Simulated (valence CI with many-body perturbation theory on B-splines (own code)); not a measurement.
# Rg⁸⁺: E2, M1 decay

Computed by relativistic CI+MBPT: three valence electrons over a frozen Dirac-Fock core [Rn] 5f14, a basis of 9 s, 9 p, 10 d, 8 f, 5 g, 3 h, 1 i functions for each j, with the one-electron correlation potential Σ1, the two-electron term Σ2, the three-electron term Σ3, Breit, model QED; selected CI, second order for the rest, scaled by the run's own slope (own B-spline code, finite nucleus).

No measured spectrum was set against this ion. As an estimate, terms of the open shell hold to 2 to 4 % of their energy, and close levels can change places; different configurations can be misplaced against each other by 1,000 to 8,000 cm⁻¹. Core correlation moves these levels by up to 16000 cm⁻¹, and in measured spectra 5 to 20 % of such shifts remained as error; rates that hang on mixing are uncertain with them. The list stops below the first excitations out of the core. The start configuration was taken from a lighter ion of the sequence.

Lines 51 to 100 of 119 in falling wavelength, among levels below 295860 cm⁻¹, chosen from the decays that carry over 1 % of a level's rate. Wavelengths and rates use the calculated energies, so an error of 2000 cm⁻¹ moves a line at 212.0 nm by 4.2 % and its rate by three times that or more. Electric multipoles are in the length gauge, E1 and E2 with the static RPA response of the core. S is in atomic units (e²a₀⁴ for E2 and M2, e²a₀⁶ for E3), for M1 in squared Bohr magnetons. Weak lines are less certain than strong ones. Lines between different terms over intervals too small for the method are left out, as are lines whose strength nearly cancels.

Levels are named by their leading jj configuration (3d3/2^4 stands for four electrons in 3d with j = 3/2), which in mixed levels can hold well under half, so a name can repeat and another be missing. Letters in brackets count levels of one name in rising energy.

```tsv
λ vac (nm)	Upper	Lower	Type	A (s⁻¹)	S (a.u.)
213.6	(6d5/2^3) J=5/2	(6d3/2 6d5/2^2) J=5/2 [a]	M1	5.07e+02	1.10e+00
212.0	(6d3/2 6d5/2^2) J=7/2 [b]	(6d3/2^2 6d5/2) J=7/2	M1	1.38e+02	3.90e-01
202.5	(6d3/2 6d5/2^2) J=5/2 [a]	(6d3/2^2 6d5/2) J=5/2 [a]	M1	6.38e+01	1.18e-01
189.1	(6d5/2^3) J=5/2	(6d3/2 6d5/2^2) J=3/2 [a]	M1	6.18e+02	9.30e-01
187.2	(6d3/2 6d5/2^2) J=5/2 [b]	(6d3/2^2 6d5/2) J=5/2 [a]	M1	3.10e+01	4.53e-02
180.6	(6d3/2^2 6d5/2) J=5/2 [b]	(6d3/2^3) J=3/2	M1	6.37e+01	8.34e-02
180.6	(6d3/2^2 6d5/2) J=5/2 [b]	(6d3/2^3) J=3/2	E2	5.65e+00	5.82e-01
178.6	(6d3/2 6d5/2^2) J=7/2 [b]	(6d3/2^2 6d5/2) J=5/2 [a]	M1	3.77e+01	6.37e-02
178.6	(6d3/2 6d5/2^2) J=7/2 [b]	(6d3/2^2 6d5/2) J=5/2 [a]	E2	4.41e+00	5.72e-01
168.4	(6d5/2^3) J=3/2	(6d3/2^2 6d5/2) J=5/2 [b]	M1	1.97e+01	1.39e-02
167.7	(6d3/2 6d5/2^2) J=3/2 [b]	(6d3/2^2 6d5/2) J=1/2	M1	1.33e+01	9.33e-03
165.8	(6d5/2^3) J=5/2	(6d3/2 6d5/2^2) J=7/2 [a]	M1	3.02e+02	3.07e-01
165.1	(6d3/2 6d5/2^2) J=3/2 [b]	(6d3/2^2 6d5/2) J=7/2	E2	3.08e+01	1.35e+00
156.8	(6d3/2 6d5/2^2) J=3/2 [b]	(6d3/2^2 6d5/2) J=3/2	M1	1.24e+02	7.11e-02
147.5	(6d5/2^3) J=5/2	(6d3/2^2 6d5/2) J=5/2 [b]	M1	6.46e+01	4.61e-02
144.1	(6d3/2 6d5/2^2) J=3/2 [b]	(6d3/2^2 6d5/2) J=5/2 [a]	M1	2.25e+02	9.99e-02
142.3	(6d3/2 6d5/2^2) J=3/2 [a]	(6d3/2^3) J=3/2	M1	1.82e+01	7.78e-03
135.2	(6d3/2 6d5/2 7s) J=5/2 [a]	(6d3/2 6d5/2^2) J=5/2 [a]	E2	1.01e+02	2.45e+00
133.4	(6d3/2^2 7s) J=3/2	(6d3/2^2 6d5/2) J=1/2	E2	1.06e+02	1.60e+00
131.7	(6d3/2^2 7s) J=3/2	(6d3/2^2 6d5/2) J=7/2	E2	1.87e+02	2.65e+00
131.0	(6d3/2 6d5/2^2) J=5/2 [a]	(6d3/2^3) J=3/2	M1	1.66e+01	8.32e-03
128.1	(6d5/2^3) J=3/2	(6d3/2^2 6d5/2) J=1/2	E2	3.64e+01	4.49e-01
127.7	(6d3/2 6d5/2 7s) J=7/2 [a]	(6d3/2 6d5/2^2) J=9/2	E2	2.95e+02	7.14e+00
127.4	(6d3/2 6d5/2 7s) J=3/2 [a]	(6d3/2 6d5/2^2) J=5/2 [a]	E2	3.95e+02	4.73e+00
126.8	(6d3/2^2 7s) J=1/2	(6d3/2^2 6d5/2) J=5/2 [b]	E2	8.36e+02	4.89e+00
126.4	(6d3/2^2 7s) J=3/2	(6d3/2^2 6d5/2) J=3/2	E2	2.91e+02	3.35e+00
126.1	(6d3/2 6d5/2 7s) J=5/2 [a]	(6d3/2 6d5/2^2) J=1/2	E2	6.64e+01	1.14e+00
125.0	(6d3/2 6d5/2 7s) J=5/2 [a]	(6d3/2 6d5/2^2) J=3/2 [a]	E2	1.46e+02	2.39e+00
124.4	(6d3/2 6d5/2^2) J=5/2 [b]	(6d3/2^3) J=3/2	E2	4.08e+01	6.52e-01
123.7	(6d3/2^2 7s) J=5/2	(6d3/2^2 6d5/2) J=9/2	E2	6.59e+02	1.02e+01
122.2	(6d3/2 6d5/2 7s) J=9/2	(6d3/2 6d5/2^2) J=11/2	E2	4.94e+02	1.21e+01
121.8	(6d3/2 6d5/2 7s) J=7/2 [a]	(6d3/2 6d5/2^2) J=7/2 [a]	E2	2.56e+02	4.90e+00
121.7	(6d5/2^3) J=3/2	(6d3/2^2 6d5/2) J=3/2	E2	3.53e+01	3.36e-01
121.5	(6d3/2^2 7s) J=5/2	(6d3/2^2 6d5/2) J=7/2	E2	4.18e+02	5.94e+00
119.3	(6d3/2 6d5/2 7s) J=3/2 [a]	(6d3/2 6d5/2^2) J=1/2	E2	9.40e+01	8.11e-01
118.2	(6d3/2 6d5/2 7s) J=3/2 [a]	(6d3/2 6d5/2^2) J=3/2 [a]	E2	1.15e+02	9.49e-01
118.0	(6d3/2^2 7s) J=3/2	(6d3/2^2 6d5/2) J=5/2 [a]	E2	5.88e+02	4.81e+00
117.0	(6d3/2^2 7s) J=5/2	(6d3/2^2 6d5/2) J=3/2	E2	7.63e+01	8.95e-01
114.3	(6d3/2 6d5/2 7s) J=5/2 [a]	(6d3/2 6d5/2^2) J=7/2 [a]	E2	7.64e+02	8.00e+00
113.9	(6d5/2^3) J=3/2	(6d3/2^2 6d5/2) J=5/2 [a]	E2	4.31e+01	2.95e-01
111.6	(6d3/2 6d5/2 7s) J=7/2 [a]	(6d3/2^2 6d5/2) J=5/2 [b]	E2	8.10e+01	1.00e+00
109.9	(6d3/2 6d5/2 7s) J=9/2	(6d3/2 6d5/2^2) J=9/2	E2	4.29e+02	6.15e+00
109.8	(6d3/2^2 7s) J=5/2	(6d3/2^2 6d5/2) J=5/2 [a]	E2	4.20e+02	3.58e+00
108.7	(6d3/2 6d5/2 7s) J=3/2 [a]	(6d3/2 6d5/2^2) J=7/2 [a]	E2	7.54e+01	4.09e-01
105.3	(6d3/2 6d5/2 7s) J=5/2 [a]	(6d3/2^2 6d5/2) J=5/2 [b]	E2	1.08e+02	7.51e-01
100.5	(6d3/2 6d5/2 7s) J=3/2 [a]	(6d3/2^2 6d5/2) J=5/2 [b]	E2	6.19e+02	2.27e+00
97.83	(6d3/2 6d5/2 7s) J=9/2	(6d3/2^2 6d5/2) J=5/2 [b]	E2	6.85e+02	5.48e+00
93.20	(6d3/2^2 7s) J=1/2	(6d3/2^2 6d5/2) J=5/2 [a]	E2	1.06e+03	1.33e+00
92.82	(6d3/2 6d5/2 7s) J=7/2 [a]	(6d3/2^2 6d5/2) J=9/2	E2	2.78e+02	1.37e+00
91.60	(6d3/2 6d5/2 7s) J=7/2 [a]	(6d3/2^2 6d5/2) J=7/2	E2	8.57e+02	3.95e+00
```

The run behind this took 2.9 min (wall time) on one thread of Intel Xeon at 2.3 GHz. The host was shared with other jobs, which can slow a run.
